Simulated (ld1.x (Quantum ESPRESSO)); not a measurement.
thallium (Tl): TM pseudisation with PBE, fully relativistic reference atom.

| Property | Result |
| --- | --- |
| Element | thallium (Tl) |
| Generator | ld1.x (Quantum ESPRESSO) 7.5 |
| Type | norm-conserving Troullier–Martins (Kleinman–Bylander form) |
| Functional | PBE |
| Relativity | fully relativistic |
| Frozen core | [Xe] 4f14 5d10 |
| Valence charge | 3 |
| Reference configuration | 6s2 6p1 |
| Partial waves | 6s (bound): rc 0.80 bohr; 6p (bound): rc 2.50 bohr; 6d channel at 0.1 Ry: rc 2.50 bohr |
| Local potential | all-electron potential smoothed inside 2.00 bohr (lloc = -1) |
| Core correction | Bessel-smoothed model core inside 0.50 bohr |

Open shells are filled in proportion to 2j + 1 (rel_dist='average').

All-electron outer shells of the reference configuration (PBE, scalar-relativistic, ld1.x):

```csv
shell,level (eV),outermost node (bohr),outermost maximum (bohr)
5p,-76.10,0.50,0.91
5d,-15.49,0.53,1.11
6s,-9.55,1.04,2.08
6p,-2.37,1.23,2.91
```

Task: Is a potential produced?

Result: No. ld1.x (Quantum ESPRESSO) 7.5 stopped with "run_pseudo: Errors in PS-KS equation": the pseudo-atom solver did not find the valence states with the expected number of nodes, which is the usual sign of a ghost state. The 6s radius of 0.80 bohr lies inside the outermost node of the all-electron wave at 1.04 bohr. Before that it printed "Warning: n=1, l=0 expected 0 nodes, found 1".

Cost: the calculation behind this lasted 0.66 s of wall time on one thread (processor not recorded).
